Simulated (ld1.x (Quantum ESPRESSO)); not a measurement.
Scattering properties, PAW potential for Pt

ld1.x (Quantum ESPRESSO) 7.5 input, shortened:

```
&input
   title='Pt', zed=78., rel=1, dft='BP', iswitch=3,
   config='[Xe] 4f14 5d9 6s0 6p0'
 /
 &inputp
   pseudotype=3, lpaw=.true., tm=.true., lloc=-1, rcloc=1.60,
   nlcc=.true., new_core_ps=.true., rcore=1.30,
   which_augfun='PSQ', rmatch_augfun_nc=.true.
 /
6
6S  1  0   0.00   0.00  1.36  1.44  0.0
6S  1  0   0.00   0.45  1.36  1.44  0.0
5P  2  1   6.00   0.00  1.70  1.95  0.0
6P  3  1   0.00   0.00  1.70  1.95  0.0
5D  3  2   9.00   0.00  1.85  2.25  0.0
5D  3  2   0.00  -0.65  1.85  2.25  0.0
 &test
   configts(1)='5p6 5d9 6s0 6p0'
 /
```

The phase is arctan(r·u′/u) with u = r·R(r), unwrapped; energies in Ry, scanned from -7 to 5 Ry. A pole is an energy at which the radial function vanishes at the test radius. The pseudo phase is shifted by a multiple of π to meet the all-electron one at the reference energy, and phase errors are pseudo minus all-electron; the curves can meet again beyond the range given. Levels narrower than the energy grid can be missing from the lists of poles.

| channel | radius (bohr) | reference energy (Ry) | poles, all-electron | poles, pseudo | unbroken range about the reference energy with phases within 0.05 rad | phase error 1 Ry above the reference energy (rad) |
| --- | --- | --- | --- | --- | --- | --- |
| s | 2.46 | -0.96 | 1.68 | 1.68 | the whole range | +0.000 |
| p | 2.46 | -0.49 | -4.67, 3.63 | -6.40, -4.67, 3.35 | above -6.3 | -0.014 |
| d | 2.46 | -1.06 | -0.55 | -0.55 | the whole range | -0.000 |

Note: ghost state, extra bound levels that the all-electron valence spectrum of the same l lacks: s at -111.3 eV (p not tested). A true bound ghost makes a file unfit for plane-wave use. Its overlap operator is not positive definite in a basis up to 400 Ry (lowest eigenvalue p -0.28), so the file is unfit for use: the generalised eigenproblem breaks down once the basis is large enough, and its test numbers describe a broken file.

Phases in the d channel:

```json
{"E (Ry)": "-7.00", "all-electron": "1.409", "pseudo": "1.409"}
{"E (Ry)": "-6.74", "all-electron": "1.405", "pseudo": "1.405"}
{"E (Ry)": "-6.48", "all-electron": "1.402", "pseudo": "1.402"}
{"E (Ry)": "-6.22", "all-electron": "1.398", "pseudo": "1.398"}
{"E (Ry)": "-5.96", "all-electron": "1.393", "pseudo": "1.393"}
{"E (Ry)": "-5.70", "all-electron": "1.389", "pseudo": "1.389"}
{"E (Ry)": "-5.44", "all-electron": "1.383", "pseudo": "1.383"}
{"E (Ry)": "-5.18", "all-electron": "1.378", "pseudo": "1.378"}
{"E (Ry)": "-4.92", "all-electron": "1.371", "pseudo": "1.371"}
{"E (Ry)": "-4.66", "all-electron": "1.365", "pseudo": "1.365"}
{"E (Ry)": "-4.40", "all-electron": "1.357", "pseudo": "1.357"}
{"E (Ry)": "-4.14", "all-electron": "1.348", "pseudo": "1.348"}
{"E (Ry)": "-3.88", "all-electron": "1.338", "pseudo": "1.338"}
{"E (Ry)": "-3.62", "all-electron": "1.326", "pseudo": "1.326"}
{"E (Ry)": "-3.36", "all-electron": "1.312", "pseudo": "1.312"}
{"E (Ry)": "-3.10", "all-electron": "1.295", "pseudo": "1.295"}
{"E (Ry)": "-2.84", "all-electron": "1.273", "pseudo": "1.273"}
{"E (Ry)": "-2.58", "all-electron": "1.245", "pseudo": "1.244"}
{"E (Ry)": "-2.32", "all-electron": "1.204", "pseudo": "1.204"}
{"E (Ry)": "-2.06", "all-electron": "1.142", "pseudo": "1.141"}
{"E (Ry)": "-1.80", "all-electron": "1.028", "pseudo": "1.027"}
{"E (Ry)": "-1.54", "all-electron": "0.752", "pseudo": "0.752"}
{"E (Ry)": "-1.28", "all-electron": "-0.173", "pseudo": "-0.174"}
{"E (Ry)": "-1.02", "all-electron": "-1.163", "pseudo": "-1.163"}
{"E (Ry)": "-0.76", "all-electron": "-1.463", "pseudo": "-1.463"}
{"E (Ry)": "-0.50", "all-electron": "-1.589", "pseudo": "-1.589"}
{"E (Ry)": "-0.24", "all-electron": "-1.663", "pseudo": "-1.663"}
{"E (Ry)": "0.02", "all-electron": "-1.716", "pseudo": "-1.716"}
{"E (Ry)": "0.28", "all-electron": "-1.762", "pseudo": "-1.762"}
{"E (Ry)": "0.54", "all-electron": "-1.806", "pseudo": "-1.806"}
{"E (Ry)": "0.80", "all-electron": "-1.852", "pseudo": "-1.852"}
{"E (Ry)": "1.06", "all-electron": "-1.905", "pseudo": "-1.906"}
{"E (Ry)": "1.32", "all-electron": "-1.971", "pseudo": "-1.972"}
{"E (Ry)": "1.58", "all-electron": "-2.058", "pseudo": "-2.059"}
{"E (Ry)": "1.84", "all-electron": "-2.183", "pseudo": "-2.186"}
{"E (Ry)": "2.10", "all-electron": "-2.375", "pseudo": "-2.380"}
{"E (Ry)": "2.36", "all-electron": "-2.685", "pseudo": "-2.694"}
{"E (Ry)": "2.62", "all-electron": "-3.140", "pseudo": "-3.156"}
{"E (Ry)": "2.88", "all-electron": "-3.619", "pseudo": "-3.636"}
{"E (Ry)": "3.14", "all-electron": "-3.964", "pseudo": "-3.977"}
{"E (Ry)": "3.40", "all-electron": "-4.177", "pseudo": "-4.187"}
{"E (Ry)": "3.66", "all-electron": "-4.312", "pseudo": "-4.321"}
{"E (Ry)": "3.92", "all-electron": "-4.403", "pseudo": "-4.410"}
{"E (Ry)": "4.18", "all-electron": "-4.468", "pseudo": "-4.475"}
{"E (Ry)": "4.44", "all-electron": "-4.516", "pseudo": "-4.523"}
{"E (Ry)": "4.70", "all-electron": "-4.554", "pseudo": "-4.561"}
{"E (Ry)": "4.96", "all-electron": "-4.585", "pseudo": "-4.593"}
```

Timing: the run behind this took 1.1 s on one thread (processor not recorded).
